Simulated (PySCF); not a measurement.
H$_{4}$As$_{2}$F$_{4}$Ga$_{2}$, singlet, geometry from GFN2-xTB (such geometries of metal compounds can be far from the true shape); HF/3-21G (PySCF).

Input for PySCF:
```python
from pyscf import gto, scf

mol = gto.M(
    atom='''
Ga    1.26531324    1.17305256    0.54146804
Ga   -0.96081441   -1.08955435   -0.41090801
As    0.32204040    3.33058346    0.07443057
H    -0.22281434    3.36374378    1.48172250
H    -0.90975277    2.61474262   -0.38571392
F     2.73892581    0.41405079    1.17682113
F     0.72150626   -0.11475080   -1.06864127
As   -0.84601771   -3.47434229   -0.41827585
H    -1.55210633   -3.47678547    0.91491276
H     0.47260851   -3.35986031    0.28907711
F    -0.19809595   -0.14818381    1.27370445
F    -2.14413035    0.18374569   -0.82638047
''',
    basis='3-21g',
    verbose=4,
)

mf = scf.RHF(mol)
mf.kernel()
```

It wrote (shortened):

```
PySCF version 2.14.0

[INPUT] verbose = 4
[INPUT] num. atoms = 12
[INPUT] num. electrons = 168
[INPUT] charge = 0
[INPUT] spin (= nelec alpha-beta = 2S) = 0
[INPUT] symmetry False subgroup None
[INPUT] Mole.unit = angstrom
[INPUT] Symbol           X                Y                Z      unit          X                Y                Z       unit  Magmom
[INPUT]  1 Ga     1.265313240000   1.173052560000   0.541468040000 AA    2.391095485386   2.216748068120   1.023226300805 Bohr   0.0
[INPUT]  2 Ga    -0.960814410000  -1.089554350000  -0.410908010000 AA   -1.815676091436  -2.058959319329  -0.776503601290 Bohr   0.0
[INPUT]  3 As     0.322040400000   3.330583460000   0.074430570000 AA    0.608568157045   6.293890574406   0.140653392595 Bohr   0.0
[INPUT]  4 H     -0.222814340000   3.363743780000   1.481722500000 AA   -0.421058079226   6.356554497409   2.800049717606 Bohr   0.0
[INPUT]  5 H     -0.909752770000   2.614742620000  -0.385713920000 AA   -1.719183576364   4.941147438028  -0.728893671232 Bohr   0.0
[INPUT]  6 F      2.738925810000   0.414050790000   1.176821130000 AA    5.175819656403   0.782442594760   2.223869633301 Bohr   0.0
[INPUT]  7 F      0.721506260000  -0.114750800000  -1.068641270000 AA    1.363449228559  -0.216847584575  -2.019439325707 Bohr   0.0
[INPUT]  8 As    -0.846017710000  -3.474342290000  -0.418275850000 AA   -1.598741768432  -6.565555391094  -0.790426801020 Bohr   0.0
[INPUT]  9 H     -1.552106330000  -3.476785470000   0.914912760000 AA   -2.933055879904  -6.570172332167   1.728934544270 Bohr   0.0
[INPUT] 10 H      0.472608510000  -3.359860310000   0.289077110000 AA    0.893100648039  -6.349215802696   0.546276566781 Bohr   0.0
[INPUT] 11 F     -0.198095950000  -0.148183810000   1.273704450000 AA   -0.374347091886  -0.280026816995   2.406952574140 Bohr   0.0
[INPUT] 12 F     -2.144130350000   0.183745690000  -0.826380470000 AA   -4.051819136868   0.347229030669  -1.561632762989 Bohr   0.0

nuclear repulsion = 1945.3351638817
number of shells = 68
number of NR pGTOs = 288
number of NR cGTOs = 132
basis = 3-21g
ecp = {}

******** <class 'pyscf.scf.hf.RHF'> ********
method = RHF
initial guess = minao
damping factor = 0
level_shift factor = 0
DIIS = <class 'pyscf.scf.diis.CDIIS'>
diis_start_cycle = 1
diis_space = 8
diis_damp = 0
SCF conv_tol = 1e-09
SCF conv_tol_grad = None
SCF max_cycles = 50
direct_scf = True
direct_scf_tol = 1e-13
Set gradient conv threshold to 3.16228e-05
Initial guess from minao.
init E= -8664.37308269549
  HOMO = -0.408494892415355  LUMO = -0.143900908275154  gap/eV = 7.19997
cycle= 1 E= -8672.55948481125  delta_E= -8.19  |g|= 0.976  |ddm|= 2.98
  HOMO = -0.373535860130293  LUMO = 0.0662459303739147  gap/eV = 11.96707
cycle= 2 E= -8672.7050747525  delta_E= -0.146  |g|= 0.607  |ddm|= 1.27
  HOMO = -0.380253880772888  LUMO = 0.0634900556845612  gap/eV = 12.07489
cycle= 3 E= -8672.75552106537  delta_E= -0.0504  |g|= 0.0531  |ddm|= 0.392
  HOMO = -0.383226977570477  LUMO = 0.0663608779708293  gap/eV = 12.23391
cycle= 4 E= -8672.75788118988  delta_E= -0.00236  |g|= 0.0129  |ddm|= 0.157
  HOMO = -0.383814987881895  LUMO = 0.0666923937474118  gap/eV = 12.25893
cycle= 5 E= -8672.75802855982  delta_E= -0.000147  |g|= 0.00544  |ddm|= 0.0433
  HOMO = -0.383753744085031  LUMO = 0.0665937821458757  gap/eV = 12.25458
cycle= 6 E= -8672.75804157572  delta_E= -1.3e-05  |g|= 0.00178  |ddm|= 0.0099
  HOMO = -0.383730511189306  LUMO = 0.0665040335145126  gap/eV = 12.25151
cycle= 7 E= -8672.75804388216  delta_E= -2.31e-06  |g|= 0.000352  |ddm|= 0.00551
  HOMO = -0.383770088273274  LUMO = 0.0665084162414855  gap/eV = 12.25270
cycle= 8 E= -8672.7580439647  delta_E= -8.25e-08  |g|= 9.75e-05  |ddm|= 0.000877
  HOMO = -0.383747706344209  LUMO = 0.0665126481702614  gap/eV = 12.25221
cycle= 9 E= -8672.75804397073  delta_E= -6.03e-09  |g|= 2.19e-05  |ddm|= 0.000243
  HOMO = -0.383748591862481  LUMO = 0.0665117203864689  gap/eV = 12.25221
cycle= 10 E= -8672.75804397114  delta_E= -4.06e-10  |g|= 4.87e-06  |ddm|= 7.37e-05
  HOMO = -0.383748173260174  LUMO = 0.0665123805530019  gap/eV = 12.25221
Extra cycle  E= -8672.75804397112  delta_E= 1.27e-11  |g|= 2.43e-06  |ddm|= 9.29e-06
converged SCF energy = -8672.75804397112
```
